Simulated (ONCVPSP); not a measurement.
## Pseudopotential generation for zirconium: ONCV, PBE, scalar-relativistic.

| Item | Value |
| --- | --- |
| Element | zirconium |
| Generator | ONCVPSP 4.0.1 |
| Type | optimised norm-conserving Vanderbilt (ONCV) |
| Functional | PBE |
| Relativity | scalar-relativistic |
| Frozen core | [Kr] |
| Valence charge | 4 |
| Reference configuration | 4d2 5s2 |
| Partial waves | 5s: rc 2.50 bohr, ncon 4, nbas 7, qcut 3 1/bohr, 2 projectors, debl 2 Ha; p scattering state at 0.03 Ha: rc 2.30 bohr, ncon 3, nbas 7, qcut 3.2 1/bohr, 1 projector; 4d: rc 3.00 bohr, ncon 4, nbas 9, qcut 5.3 1/bohr, 2 projectors, debl 0.5 Ha |
| Local potential | polynomial inside 1.85 bohr (lpopt 3, dvloc0 0 Ha) |
| Core correction | Teter function, fcfact 4.5, rcfact 1.7 |

Question: Is a potential produced?

Answer: No. ONCVPSP 4.0.1 stopped with "optimize: ERROR ps0norm > uunorm, code will stop": the continuity conditions at rc already need more norm inside rc than the all-electron wave has, so norm conservation cannot be met. It happened in the s channel.

Time and hardware: the ONCVPSP run behind this lasted 0.51 s of wall time on one thread (processor not recorded).
